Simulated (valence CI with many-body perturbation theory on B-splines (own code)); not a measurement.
## E1 transitions of Rg¹⁰⁶⁺

Method: relativistic CI+MBPT: three valence electrons over a frozen Dirac-Fock core [He], radial functions for each j: 11 s, 11 p, 10 d, 8 f, 5 g, 2 h, with the one-electron correlation potential Σ1 (screened to all orders), the two-electron term Σ2, the three-electron term Σ3, Breit, model QED; selected single and double excitations, second order for the rest, scaled by the run's own slope (own B-spline code, finite nucleus).

The last digits are not significant, and no measured levels were compared; by estimate large intervals hold to a few tenths of a per cent, small ones and those within an open d or f shell to about a per cent. The start configuration was taken from a lighter ion of the sequence.

Lines 101 to 150 of 543 in falling wavelength, among levels below 47550 eV, chosen from the strongest by gf and those to the six lowest levels. Wavelengths and rates use the calculated energies. Electric multipoles are in the length gauge, E1 and E2 with the static RPA response of the core. Weak lines are less certain than strong ones. Lines between different terms over intervals too small for the method are left out, as are lines whose strength nearly cancels. The highest levels of a list are the least certain.

Levels are named by their leading jj configuration (3d3/2^4 stands for four electrons in 3d with j = 3/2), which in mixed levels can hold well under half, so a name can repeat and another be missing. Letters in brackets count levels of one name in rising energy.

```csv
λ vac (nm),Upper,Lower,A (s⁻¹),S (a.u.)
0.6655,(2s^2 6p3/2) J=3/2,(2s^2 5d5/2) J=5/2,1.92e+13,1.12e-02
0.6652,(2s^2 6d3/2) J=3/2,(2s^2 5f5/2) J=5/2,9.17e+12,5.33e-03
0.6570,(2s^2 6d5/2) J=5/2,(2s^2 5f7/2) J=7/2,6.13e+12,5.15e-03
0.6322,(2s^2 6f5/2) J=5/2,(2s^2 5d5/2) J=5/2,6.57e+12,4.92e-03
0.6092,(2s^2 6d3/2) J=3/2,(2s^2 5p3/2) J=3/2,1.08e+13,4.83e-03
0.5880,(2s^2 6f5/2) J=5/2,(2s^2 5d3/2) J=3/2,8.50e+13,5.12e-02
0.5847,(2s^2 6d5/2) J=5/2,(2s^2 5p3/2) J=3/2,5.15e+13,3.05e-02
0.5324,(2s 2p1/2 6p1/2) J=3/2,(2s 2p1/2 5s) J=1/2 [b],1.95e+13,5.82e-03
0.5308,(2s 2p1/2 6p1/2) J=1/2 [a],(2s 2p1/2 5s) J=1/2 [a],4.37e+13,6.45e-03
0.5307,(2s 2p1/2 6p1/2) J=3/2,(2s 2p1/2 5s) J=3/2,2.43e+13,7.17e-03
0.5298,(2s^2 6p1/2) J=1/2,(2s^2 5s) J=1/2,4.41e+13,6.48e-03
0.5293,(2s 2p1/2 6p1/2) J=1/2 [b],(2s 2p1/2 5s) J=3/2,3.79e+13,5.55e-03
0.4076,(2s 2p1/2 5s) J=3/2,(2s 2p1/2 4p3/2) J=3/2 [b],3.08e+13,4.12e-03
0.4072,(2s 2p1/2 5p1/2) J=3/2,(2s 2p1/2 4d3/2) J=5/2,5.70e+13,7.59e-03
0.4069,(2p1/2^2 5p1/2) J=1/2,(2p1/2^2 4d3/2) J=3/2,1.00e+14,6.67e-03
0.4069,(2s 2p1/2 5s) J=1/2 [b],(2s 2p1/2 4p3/2) J=1/2,6.92e+13,4.60e-03
0.4068,(2s 2p1/2 5s) J=1/2 [a],(2s 2p1/2 4p3/2) J=3/2 [a],1.42e+14,9.44e-03
0.4066,(2s 2p1/2 5s) J=1/2 [b],(2s 2p1/2 4p3/2) J=3/2 [b],9.02e+13,5.98e-03
0.4066,(2s 2p1/2 5p1/2) J=1/2 [a],(2s 2p1/2 4d3/2) J=3/2 [a],9.45e+13,6.27e-03
0.4065,(2s 2p1/2 5s) J=3/2,(2s 2p1/2 4p3/2) J=5/2,1.15e+14,1.52e-02
0.4064,(2p1/2^2 5s) J=1/2,(2p1/2^2 4p3/2) J=3/2,1.80e+14,1.20e-02
0.4063,(2s^2 5p1/2) J=1/2,(2s^2 4d3/2) J=3/2,9.77e+13,6.47e-03
0.4059,(2s 2p1/2 5p1/2) J=1/2 [b],(2s 2p1/2 4d3/2) J=3/2 [b],5.47e+13,3.62e-03
0.4059,(2s^2 5s) J=1/2,(2s^2 4p3/2) J=3/2,1.81e+14,1.20e-02
0.3846,(2s 2p1/2 3d3/2) J=3/2 [b],(2s 2p1/2 3p1/2) J=1/2 [b],4.99e+13,5.61e-03
0.3843,(2p1/2 2p3/2 3d3/2) J=5/2 [b],(2p1/2 2p3/2 3p1/2) J=3/2 [b],5.52e+13,9.27e-03
0.3837,(2s 2p1/2 3d3/2) J=1/2,(2s 2p1/2 3p1/2) J=1/2 [b],6.82e+13,3.81e-03
0.3836,(2p1/2 2p3/2 3d3/2) J=3/2 [b],(2p1/2 2p3/2 3p1/2) J=3/2 [b],5.04e+13,5.61e-03
0.3810,(2p1/2 2p3/2 3d3/2) J=1/2 [b],(2p1/2 2p3/2 3p1/2) J=3/2 [b],5.82e+13,3.18e-03
0.3763,(2s 2p3/2 3d3/2) J=5/2 [a],(2s 2p3/2 3p1/2) J=3/2 [a],4.30e+13,6.78e-03
0.3757,(2s 2p1/2 3p3/2) J=3/2 [b],(2s 2p1/2 3s) J=1/2 [b],6.64e+13,6.95e-03
0.3752,(2s 2p3/2 3d3/2) J=3/2 [b],(2s 2p3/2 3p1/2) J=3/2 [b],3.70e+13,3.85e-03
0.3752,(2s 2p3/2 3d3/2) J=5/2 [a],(2s 2p3/2 3p1/2) J=5/2,4.95e+13,7.75e-03
0.3751,(2s^2 3d3/2) J=3/2,(2s^2 3p1/2) J=1/2,8.86e+13,9.24e-03
0.3751,(2s 2p1/2 3p3/2) J=1/2,(2s 2p1/2 3s) J=1/2 [b],9.77e+13,5.09e-03
0.3750,(2p1/2^2 3d3/2) J=3/2,(2p1/2^2 3p1/2) J=1/2,9.43e+13,9.82e-03
0.3750,(2s 2p3/2 3d3/2) J=3/2 [b],(2s 2p3/2 3p1/2) J=1/2,4.90e+13,5.10e-03
0.3749,(2s 2p3/2 3d3/2) J=5/2 [b],(2s 2p3/2 3p1/2) J=3/2 [b],8.64e+13,1.35e-02
0.3747,(2s 2p3/2 3d3/2) J=3/2 [a],(2s 2p3/2 3p1/2) J=3/2 [a],7.46e+13,7.75e-03
0.3743,(2s 2p3/2 3d3/2) J=7/2,(2s 2p3/2 3p1/2) J=5/2,9.22e+13,1.91e-02
0.3740,(2s 2p3/2 3p3/2) J=3/2 [a],(2s 2p3/2 3s) J=3/2 [a],1.00e+14,1.04e-02
0.3738,(2p1/2 2p3/2 3p3/2) J=1/2 [a],(2p1/2 2p3/2 3s) J=1/2,6.51e+13,3.36e-03
0.3738,(2p1/2 2p3/2 3p3/2) J=7/2,(2p1/2 2p3/2 3s) J=5/2,1.29e+14,2.66e-02
0.3738,(2p1/2 2p3/2 3p3/2) J=3/2 [a],(2p1/2 2p3/2 3s) J=3/2 [b],5.43e+13,5.60e-03
0.3734,(2p1/2 2p3/2 3d3/2) J=7/2,(2s 2p1/2 4d3/2) J=5/2,1.80e+13,3.70e-03
0.3733,(2s 2p1/2 3d3/2) J=3/2 [a],(2s 2p1/2 3p1/2) J=1/2 [a],8.96e+13,9.20e-03
0.3733,(2p1/2 2p3/2 3p3/2) J=5/2 [a],(2p1/2 2p3/2 3s) J=3/2 [a],1.25e+14,1.93e-02
0.3730,(2p1/2 2p3/2 3d3/2) J=5/2 [a],(2p1/2 2p3/2 3p1/2) J=3/2 [a],6.35e+13,9.76e-03
0.3729,(2s 2p3/2 3p3/2) J=5/2 [b],(2s 2p3/2 3s) J=3/2 [b],1.19e+14,1.83e-02
0.3728,(2s 2p3/2 3d3/2) J=1/2 [a],(2s 2p3/2 3p1/2) J=3/2 [a],9.61e+13,4.91e-03
```

The run behind this needed 86 s on one thread of Arm Neoverse V2. The host was shared, so the time is rough.
